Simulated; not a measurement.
`OCC[SiH2]S` + H₂ → `CCO` + `[SiH3]S`  (hydrogenolysis of a C–Si bond)

Program: an electronic-structure code. Geometries: PBE0-D4/def2-TZVP. ΔE: electronic, gas phase. CCSD(T)/CBS is the MP2 limit (def2-TZVPP, def2-QZVPP) plus CCSD(T) − MP2 in def2-TZVPP, frozen cores. This one scheme is used for every species. Functionals use def2-TZVPP. B3LYP here is the variant with VWN-RPA as its local correlation; programs differ in this. One conformer a species, not always the lowest.

`OCC[SiH2]S`:

Cartesian coordinates in Å:
```
O -1.073 1.004 0.793
C -0.539 1.148 -0.514
C 0.747 0.354 -0.589
Si 0.525 -1.439 -0.060
S 0.631 -1.712 2.054
H -1.928 1.439 0.830
H -1.251 0.769 -1.260
H -0.354 2.208 -0.737
H 1.518 0.814 0.036
H 1.117 0.365 -1.619
H -0.760 -1.938 -0.622
H 1.630 -2.278 -0.594
H -0.263 -0.734 2.283
```

H₂:

Cartesian coordinates in Å:
```
H -0.240 0.028 -0.284
H 0.240 -0.028 0.284
```

`CCO`:

```xyz
9

C    -0.144    0.821   -0.372
C     0.121   -0.327    0.577
O    -0.275   -1.577    0.051
H     0.128    1.775    0.087
H    -1.201    0.858   -0.646
H     0.443    0.717   -1.290
H    -0.457   -0.200    1.495
H     1.182   -0.344    0.864
H     0.204   -1.724   -0.768
```

`[SiH3]S`:

Z-matrix (Å, degrees):
```
Si
S 1 2.137
H 1 1.485 2 111.6
H 1 1.485 2 111.6 3 -122.0
H 1 1.482 2 104.8 3 119.0
H 2 1.344 1 94.7 3 60.9
```

| level | ΔE (kJ/mol) | difference from CCSD(T)/CBS |
| --- | --- | --- |
| PBE-D4 | -13.6 | 1.8 |
| r2SCAN-D4 | -14.9 | 0.5 |
| PBE0-D4 | -16.8 | -1.4 |
| B3LYP-D4 | -18.3 | -2.9 |
| ωB97X-V | -18.5 | -3.1 |
| ωB97M-V | -15.1 | 0.3 |
| B2PLYP | -26.1 | -10.7 |
| PBE | -24.2 | -8.8 |
| r2SCAN | -17.9 | -2.5 |
| PBE0 | -26.2 | -10.8 |
| B3LYP | -35.2 | -19.8 |
| HF/def2-TZVPP | -50.0 | -34.6 |
| MP2/def2-TZVPP | -10.4 | 5.0 |
| SCS-MP2/def2-TZVPP | -19.4 | -4.0 |
| CCSD/def2-TZVPP | -24.1 | -8.7 |
| CCSD(T)/def2-TZVPP | -18.1 | -2.7 |
| HF/def2-QZVPP | -50.6 | -35.2 |
| MP2/def2-QZVPP | -9.0 | 6.4 |
| SCS-MP2/def2-QZVPP | -18.2 | -2.8 |
| HF/CBS(def2) | -50.7 | -35.3 |
| MP2/CBS(def2) | -7.7 | 7.7 |
| CCSD/CBS(def2) | -21.5 | -6.1 |
| CCSD(T)/CBS | -15.4 | 0 |

Largest T1 diagnostic among the species: 0.011.

The D4 term adds +16.8 kJ/mol with B3LYP and +9.5 kJ/mol with PBE0; it sums over pairs of atoms, weighted by their polarisabilities, and B3LYP, whose exchange is more repulsive, gets the larger term. In def2-TZVPP, CCSD(T) changes the Hartree–Fock value by +31.9 kJ/mol (the triples alone add +6.0 kJ/mol) and MP2 changes it by +39.7 kJ/mol.

CCSD(T)/CBS has its own doubt, a few kJ/mol and more with outer-core shells, so smaller differences from it don't rank the levels.

Wall-clock times of runs on species here (2 to 13 atoms): CCSD(T)/def2-QZVPP single point, 0.15 s on 2 threads; PBE0-D4/def2-TZVPP single point (4 runs), 0.05 to 3.2 s each on 2 to 4 threads; r2SCAN-D4/def2-TZVPP single point (4 runs), 0.2 to 5 s each on 2 to 4 threads; wB97M-V/def2-TZVPP single point (4 runs), 0.15 to 12 s each on 2 to 4 threads; MP2/def2-QZVPP single point (3 runs), 5.5 to 24 s each on 2 to 4 threads; PBE0-D4/def2-TZVP vibrational analysis (3 runs), 0.15 to 63 s each on 2 threads. The processor was Arm Neoverse V2 (where recorded). Some hosts were shared with other jobs. The program was a development build.
